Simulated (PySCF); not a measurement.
Can point charges reproduce the dipole moment of `O=C1OC[C@H](C(F)F)O1`?

Coordinates (GFN2-xTB, Å) and charges (e) from the PBE0/pcSseg-1 density (PySCF):

| atom | x | y | z | Mulliken | IAO | Hirshfeld | ESP-fitted |
| --- | --- | --- | --- | --- | --- | --- | --- |
| O1 | 2.610 | 1.367 | -0.948 | -0.3759 | -0.4348 | -0.2682 | -0.5437 |
| C2 | 1.747 | 0.720 | -0.467 | +0.6971 | +0.6650 | +0.2577 | +0.9445 |
| O3 | 1.718 | -0.616 | -0.410 | -0.4424 | -0.3299 | -0.1047 | -0.4349 |
| C4 | 0.551 | -1.073 | 0.239 | +0.1125 | -0.0834 | +0.0071 | +0.1123 |
| C5 | -0.224 | 0.226 | 0.556 | -0.0929 | +0.0292 | +0.0300 | +0.1045 |
| C6 | -1.566 | 0.333 | -0.190 | +0.5522 | +0.4371 | +0.1462 | +0.1741 |
| F7 | -2.483 | -0.446 | 0.425 | -0.2964 | -0.3012 | -0.0987 | -0.2034 |
| F8 | -1.464 | -0.121 | -1.455 | -0.2883 | -0.2926 | -0.0876 | -0.1568 |
| O9 | 0.642 | 1.247 | 0.124 | -0.4440 | -0.3490 | -0.1116 | -0.4497 |
| H10 | 0.833 | -1.621 | 1.142 | +0.1450 | +0.1635 | +0.0605 | +0.0794 |
| H11 | 0.001 | -1.733 | -0.438 | +0.1530 | +0.1704 | +0.0522 | +0.1038 |
| H12 | -0.432 | 0.352 | 1.625 | +0.1563 | +0.1669 | +0.0580 | +0.1144 |
| H13 | -1.938 | 1.367 | -0.221 | +0.1239 | +0.1587 | +0.0589 | +0.1557 |

What dipole does each set of charges give (1 e·Å = 4.803 D), and what does the density give?

The full density gives (-2.80, -1.62, 2.82) D, 4.29 D in size; dipole vectors point from the negative to the positive end.

```
    scheme     μx     μy    μz  size (D)  share of the full size (%)  angle to the full dipole (°)
  Mulliken  -2.97  -1.73  3.10      4.63                         108                             1
       IAO  -2.73  -1.06  3.61      4.65                         108                            12
 Hirshfeld  -2.15  -1.16  1.76      3.01                          70                             5
ESP-fitted  -2.83  -1.64  2.82      4.32                         101                             0
```

Which set comes closest?

Length of the difference vector: ESP-fitted 0.03 D, Mulliken 0.35 D, IAO 0.98 D, Hirshfeld 1.32 D. Closest: ESP-fitted. The schemes that divide the density aren't constrained to reproduce the dipole.

What is left for the Hirshfeld atoms' own dipoles?

The shares of the density sum to the whole, so what Σ q r misses lies in dipoles about the nuclei. The atomic dipoles sum to (-2.80, -1.62, 2.82) − (-2.15, -1.16, 1.76) = (-0.65, -0.46, 1.06) D, 1.32 D in size.

With the origin at the mean of the coordinates, (0.000, 0.000, -0.001) Å, which are the largest single terms, by size, of the Hirshfeld dipole along the direction of the full one?

O1 +3.66, C2 -2.13, F7 -0.98, O3 +0.58, C6 +0.54 D; all 13 atoms together +3.00 D. The single terms depend on the origin, their sum doesn't.

Give the size of the full dipole in other units.

4.29 D = 1.688 au = 0.893 e·Å = 14.31 × 10⁻³⁰ C·m.

Isolated species at its GFN2-xTB geometry (one conformer only).

Conformer computed: `[O:1]=[C:2]1[O:3][CH2:4][C@H:5]([CH:6]([F:7])[F:8])[O:9]1`: C4–C5–C6–F7 78°.

The PBE0/pcSseg-1 NMR shielding run behind this (13 atoms in its input) took 28 s on one thread of Intel Xeon Platinum 8488C, with a peak memory of 0.77 GiB. The host was shared with other jobs, which can slow a run.
